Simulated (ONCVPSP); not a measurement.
Transferability test, ONCV potential for curium (Cm)

```json
{
  "Element": "curium (Cm)",
  "Generator": "ONCVPSP 4.0.1",
  "Type": "optimised norm-conserving Vanderbilt (ONCV)",
  "Functional": "PBEsol",
  "Relativity": "scalar-relativistic",
  "Frozen core": "[Xe] 4f14 5d10",
  "Valence charge": "18",
  "Reference configuration": "5f7 6s2 6p6 6d1 7s1 7p1",
  "Partial waves": "6s+7s: rc 1.95 bohr, ncon 4, nbas 7, qcut 5.8 1/bohr, 2 projectors; 6p+7p: rc 3.10 bohr, ncon 4, nbas 7, qcut 4.1 1/bohr, 2 projectors; 6d: rc 3.75 bohr, ncon 4, nbas 9, qcut 4 1/bohr, 2 projectors, debl 3.5 Ha; 5f: rc 1.15 bohr, ncon 4, nbas 7, qcut 10.4 1/bohr, 2 projectors, debl 0.8 Ha",
  "Local potential": "polynomial inside 0.80 bohr (lpopt 5, dvloc0 0 Ha)",
  "Core correction": "polynomial model core, fcfact 0.25"
}
```

Energies are relative to the spin-unpolarised reference configuration 5f7 6s2 6p6 6d1 7s1 7p1; without spin polarisation the order of configurations can differ from experiment.

```json
{"valence configuration": "5f7 6s2 6p6 6d1 7s1 7p0", "charge": "+1", "ΔE all-electron (eV)": "3.587", "error AE − PS (meV)": "-3.0"}
{"valence configuration": "5f6 6s2 6p6 6d1 7s2 7p0", "charge": "+1", "ΔE all-electron (eV)": "8.989", "error AE − PS (meV)": "+36"}
```

Question: What are ΔE and the potential's error for 5f7 6s2 6p6 6d1 7s0 7p0?

Answer: ΔE = 16.394 eV all-electron; the error (AE − PS) is -20 meV.

Question: What are ΔE and the potential's error for 5f7 6s2 6p6 6d1 7s2 7p0?

Answer: ΔE = -3.592 eV all-electron; the error (AE − PS) is +0.6 meV.

Levels in the configuration 5f7 6s2 6p6 6d1 7s0 7p0:

```json
{"level": "5f", "all-electron (eV)": "-20.673", "pseudo (eV)": "-20.741"}
{"level": "6s", "all-electron (eV)": "-70.038", "pseudo (eV)": "-70.087"}
{"level": "6p", "all-electron (eV)": "-39.843", "pseudo (eV)": "-39.878"}
{"level": "6d", "all-electron (eV)": "-14.502", "pseudo (eV)": "-14.510"}
```

Note: ghosts flagged at negative energy: s at -786.9 eV, p at -346.3 eV, d at -41.0 eV; GHOST(+) flagged for s at 70.2 eV, d at 277.2 eV. A true bound ghost makes a file unfit for plane-wave use.

The ONCVPSP run behind this took 9.6 s (wall time) on one thread (processor not recorded).
